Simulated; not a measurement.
Reactions of C$_{8}$H$_{16}$O, SMILES `CC(C)C(=O)C(C)(C)C`.

Computed with an electronic-structure code on PBE0-D4/def2-TZVP structures; ΔE is electronic, products minus reactants. CCSD(T)/CBS adds triple-zeta CCSD(T) − MP2 to the extrapolated MP2 energy (def2 sets, frozen cores). This one scheme is used for every species, atoms too. Open shells (•) are unrestricted, without spin–orbit coupling. Spin–orbit coupling would lower the free atoms: a little for C, O. Elements past krypton have def2 core potentials. For I outer-core shells are correlated without core-valence functions, so the limit isn't a true one: a few kJ/mol of doubt a bond, and 10 to 20 or more in all where bonds break to atoms. Each species was taken in one conformer, which may not be the lowest.

| reaction | HF/CBS(def2) (kJ/mol) |
| --- | --- |
| `CC(C)C(=O)C(C)(C)C` + H₂ → `CC(C)C=O` + `CC(C)C` | -75 |
| `CC(C)C(=O)C(C)(C)C` + `CNC` → `CN(C)C(=O)C(C)(C)C` + `CCC` | -27 |
| `CC(C)C(=O)C(C)(C)C` → `CC(C)C=O` + `C=C(C)C` | 66 |
| `CC(C)C(=O)C(C)(C)C` → `CCCCCCCC=O` | 21 |
| `CC(C)C(=O)C(C)(C)C` → 8 C• + 16 H• + O• | 7689 |
| `CC(C)C(=O)C(C)(C)C` + HI → `CC(C)(C)I` + `CC(C)C=O` | 11 |
| `CC(C)C(=O)C(C)(C)C` → `CCCCC(C=O)CC` | 28 |
| `CC(C)C(=O)C(C)(C)C` + NH₃ → `CC(C)(C)N` + `CC(C)C=O` | 24 |
| `CC(C)C(=O)C(C)(C)C` → `CC(=O)C(C)(C)C(C)C` | 18 |
| `CC(C)C(=O)C(C)(C)C` + H₂O → `CC(C)(C)C(=O)O` + `CCC` | -71 |

Question: Give the CCSD(T)/CBS values in the same order. (Best estimate.)

Answer: the program gave: -27, -33, 121, 47, 10262, 13, 46, 50, 8, -34 kJ/mol.

Largest T1 diagnostic: 0.013, for `CC(C)(C)C(=O)O`.

Wall-clock times of runs on species here (2 to 25 atoms): PBE0-D4/def2-TZVP relaxation (17 runs), 0.15 to 54 s each on 2 to 5 threads, plus one NVIDIA H100 GPU for 7 of the runs; PBE0-D4/def2-TZVP vibrational analysis (11 runs), 0.15 s to 5.1 min each on 2 to 4 threads, plus one NVIDIA H100 GPU for one of the runs. They ran on various AMD EPYC, Arm Neoverse and Intel Xeon processors (where recorded). Some hosts and some GPUs were shared, and the program was a development build.
